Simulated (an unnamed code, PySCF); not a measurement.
1-chloro-4,4,4-trifluorobuta-1,2-diene (C4H2ClF3), SMILES FC(F)(F)C=C=CCl. Atoms are numbered in the order given.

```xyz
10

F     -2.4781    -0.3502     0.4344
C     -1.6179     0.3034    -0.3512
F     -2.3021     0.7221    -1.4205
F     -1.1897     1.3742     0.3074
C     -0.4950    -0.6011    -0.7684
C      0.7609    -0.3503    -0.5086
C      2.0183    -0.0922    -0.2664
Cl     2.8365    -0.6200     1.1587
H     -0.8018    -1.5011    -1.3145
H      2.6363     0.4844    -0.9610
```
Charge 0, spin multiplicity 1.

Coordinates come from a PBE0-D3(BJ)/def2-SVP optimisation.

Two levels are set side by side: PBE-D3(BJ)/def2-SVP (unnamed code) and PBE0-D3(BJ)/def2-SVP (unnamed code). Each level has its own optimised geometry; the coordinates shown are those of the second. Frequencies come from the Hessian of PySCF at each geometry. Differences are taken from unrounded values.

| quantity | PBE0-D3(BJ) |
|---|---|
| mean bond length (Å) | 1.337 |
| bond F1–C2 (Å) | 1.336 |
| bond C2–F3 (Å) | 1.337 |
| bond C2–F4 (Å) | 1.328 |
| bond C2–C5 (Å) | 1.501 |
| bond C5–C6 (Å) | 1.307 |
| bond C6–C7 (Å) | 1.306 |
| bond C7–Cl8 (Å) | 1.726 |
| bond C5–H9 (Å) | 1.096 |
| bond C7–H10 (Å) | 1.094 |
| highest harmonic wavenumber (cm⁻¹) | 3217 |
| mean harmonic wavenumber (cm⁻¹) | 980 |
| zero-point energy (kcal/mol) | 33.62 |

Task: What does PBE-D3(BJ) give, and how far is it from PBE0-D3(BJ)? (The exact figures need the calculation; the answer reports its results.)

Result: 
| quantity | PBE-D3(BJ) | PBE-D3(BJ) minus PBE0-D3(BJ) |
|---|---|---|
| mean bond length (Å) | 1.350 | 0.013 |
| bond F1–C2 (Å) | 1.354 | 0.019 |
| bond C2–F3 (Å) | 1.355 | 0.019 |
| bond C2–F4 (Å) | 1.345 | 0.017 |
| bond C2–C5 (Å) | 1.510 | 0.008 |
| bond C5–C6 (Å) | 1.317 | 0.010 |
| bond C6–C7 (Å) | 1.316 | 0.010 |
| bond C7–Cl8 (Å) | 1.742 | 0.016 |
| bond C5–H9 (Å) | 1.105 | 0.009 |
| bond C7–H10 (Å) | 1.102 | 0.008 |
| highest harmonic wavenumber (cm⁻¹) | 3118 | -98 |
| mean harmonic wavenumber (cm⁻¹) | 936 | -44 |
| zero-point energy (kcal/mol) | 32.12 | -1.50 |

GGA bonds tend to be longer and softer than those of functionals with exact exchange. Differences between two approximate levels are no errors against the true value.
